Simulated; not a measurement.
All-electron atom: Fr IV in [Hg] 6p4. Calculated with a radial shooting solver on a logarithmic mesh with Libxc functionals: Dirac Kohn-Sham, BLYP, spin-unpolarised, spherical densities, finite nucleus; open shells fill j = l - 1/2 first; Fermi nuclear charge, rms radius 5.6951 fm.

Spin-orbit splittings of the eigenvalues, e(l+1/2) - e(l-1/2), with zeta = 2 splitting/(2l+1) and mean radii in bohr:

shell  occ.  splitting (eV)  zeta (eV)  <r> j=l-1/2  <r> j=l+1/2
2p        6            2910       1940      0.05011      0.05966
3p        6           660.1      440.1       0.1506       0.1679
3d       10           137.6      55.04       0.1453       0.1505
4p        6           167.0      111.4       0.3495       0.3850
4d       10           31.08      12.43       0.3850       0.3960
4f       14           7.622      2.178       0.3944       0.4001
5p        6           35.89      23.92       0.7887       0.8713
5d       10           5.001      2.001        1.013        1.045
5f        0          0.2574    0.07355        2.189        2.237
6p        4           5.456      3.638        1.934        2.150

Timing: the run behind this needed 0.24 s of wall time on one thread (processor not recorded).
